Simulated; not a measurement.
One change: `FC(F)([SiH3])Cl` becomes `O=CC(F)(F)[SiH3]`.

PBE0-D4/def2-TZVP geometries, multiplicity 1. Each molecule was computed in one conformer, which needn't be the lowest.

```tsv
property	`FC(F)([SiH3])Cl`
LUMO energy (PBE0/def2-TZVPP) / eV	-0.26
LUMO energy (PBE/def2-TZVPP) / eV	-1.20
HOMO energy (PBE/def2-TZVPP) / eV	-7.57
HOMO–LUMO gap (B3LYP/def2-TZVPP) / eV	8.25
HOMO energy (B3LYP/def2-TZVPP) / eV	-8.75
LUMO energy (B3LYP/def2-TZVPP) / eV	-0.50
```

Question: What does the change do to each property? (Best estimate.)

Answer: Computed: 
```
                             property  `O=CC(F)(F)[SiH3]`  shift
   LUMO energy (PBE0/def2-TZVPP) / eV               -1.87  -1.61
    LUMO energy (PBE/def2-TZVPP) / eV               -3.00  -1.80
    HOMO energy (PBE/def2-TZVPP) / eV               -6.39   1.18
HOMO–LUMO gap (B3LYP/def2-TZVPP) / eV                5.64  -2.61
  HOMO energy (B3LYP/def2-TZVPP) / eV               -7.79   0.96
  LUMO energy (B3LYP/def2-TZVPP) / eV               -2.15  -1.65
```

With PBE0 the HOMO rises by 0.99 eV and the LUMO falls by 1.61 eV, so the gap narrows by about 2.60 eV. PBE moves the HOMO by 1.18 eV and ωB97M-V by 0.87 eV.

B3LYP here is the variant with VWN-RPA as its local correlation; programs differ in this.

Positive LUMOs are unbound, so they and the gaps depend on the basis.

Wall times of runs on species here (8 to 10 atoms): PBE0-D4/def2-TZVPP single point (2 runs), 2.5 to 3.1 s each; wB97M-V/def2-TZVPP single point (2 runs), 9.5 to 12 s each; PBE0-D4/def2-TZVP relaxation (2 runs), 20 to 58 s each. They ran on 4 threads of Arm Neoverse V1. The hosts were shared, so the times are rough. The program was a development build.
